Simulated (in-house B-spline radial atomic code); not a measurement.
Checks on a self-consistent run for Md¹³⁺, [Kr] (4d3/2)3 (4d5/2)6 4f14 5s2 5p6 5d10 5f7 6s2 6p2. Computed with an all-electron radial atomic-structure program (B-spline basis): Dirac-Hartree-Fock, average of the jj configuration, Fermi nucleus of rms radius 5.89206 fm.

| orbital | q | ε (Eh) | <1/r> | <r²> | small-component weight |
| --- | --- | --- | --- | --- | --- |
| 1s1/2 | 2 | -5400.89748 | 146.357 | 0.000198892 | 0.15893 |
| 2s1/2 | 2 | -1062.70268 | 37.8766 | 0.00287956 | 0.038226 |
| 2p1/2 | 2 | -1027.76263 | 37.8917 | 0.0019395 | 0.038467 |
| 2p3/2 | 4 | -801.27338 | 25.4048 | 0.00309136 | 0.031136 |
| 3s1/2 | 2 | -287.16524 | 13.6149 | 0.0186979 | 0.013314 |
| 3p1/2 | 2 | -271.14319 | 13.5278 | 0.0166369 | 0.013289 |
| 3p3/2 | 4 | -217.19748 | 10.222 | 0.0226109 | 0.011147 |
| 3d3/2 | 4 | -192.50394 | 10.0954 | 0.0168469 | 0.010985 |
| 3d5/2 | 6 | -182.36964 | 9.50801 | 0.0183629 | 0.010498 |
| 4s1/2 | 2 | -86.01547 | 5.8427 | 0.0846902 | 0.005011 |
| 4p1/2 | 2 | -78.34414 | 5.73551 | 0.0834691 | 0.0049141 |
| 4p3/2 | 4 | -63.57947 | 4.63477 | 0.10781 | 0.0041441 |
| 4d3/2 | 3 | -51.85439 | 4.4455 | 0.105736 | 0.0038949 |
| 4d5/2 | 6 | -49.21969 | 4.24979 | 0.111826 | 0.0037296 |
| 4f5/2 | 6 | -33.64964 | 4.00645 | 0.100034 | 0.0033653 |
| 4f7/2 | 8 | -33.05817 | 3.92701 | 0.103327 | 0.0032858 |
| 5s1/2 | 2 | -27.51399 | 2.65998 | 0.341243 | 0.0017513 |
| 5p1/2 | 2 | -24.25656 | 2.54905 | 0.362228 | 0.0016477 |
| 5p3/2 | 4 | -20.24899 | 2.14624 | 0.459461 | 0.0013746 |
| 5d3/2 | 4 | -15.32219 | 1.97353 | 0.530363 | 0.0012113 |
| 5d5/2 | 6 | -14.71704 | 1.87548 | 0.566312 | 0.0011168 |
| 5f5/2 | 3 | -9.16772 | 1.55163 | 0.784215 | 0.00080258 |
| 5f7/2 | 4 | -9.05796 | 1.52436 | 0.806995 | 0.00078072 |
| 6s1/2 | 2 | -10.46210 | 1.27145 | 1.30861 | 0.00058444 |
| 6p1/2 | 0.66667 | -9.33376 | 1.19618 | 1.45923 | 0.00053276 |
| 6p3/2 | 1.3333 | -8.28522 | 1.03671 | 1.80849 | 0.00044184 |

Electron-electron repulsion V_ee = 11728.8190 hartree.

What total energy follows from the eigenvalues?

The eigenvalues count the repulsion twice, so E = Σqε - V_ee = -23973.798 - 11728.819 = -35702.617 hartree; the run printed -35702.617.

Does the Dirac virial theorem hold?

For a point nucleus E = -2c²Σq·w, with w the small-component weight. Here Σq·w = 0.94896 and c = 137.0360, so the ratio E/(-2c²Σq·w) is 1.001730; the finite nucleus accounts for the departure from 1.

What diamagnetic shielding (Lamb formula) and susceptibility (Langevin formula) do the radii give?

σ = (α²/3)Σq<1/r> = 928.083/(3·137.036²) = 16474 ppm, and χ = -0.79199×10⁻⁶·Σq<r²> = -18.92×10⁻⁶ cm³/mol with Σq<r²> = 23.89 bohr². Both are non-relativistic formulas without the paramagnetism of open shells; for so heavy an element the full relativistic shielding is larger by tens of per cent and can be twice as large.

The run behind this took 1.3 s on one thread (processor not recorded).
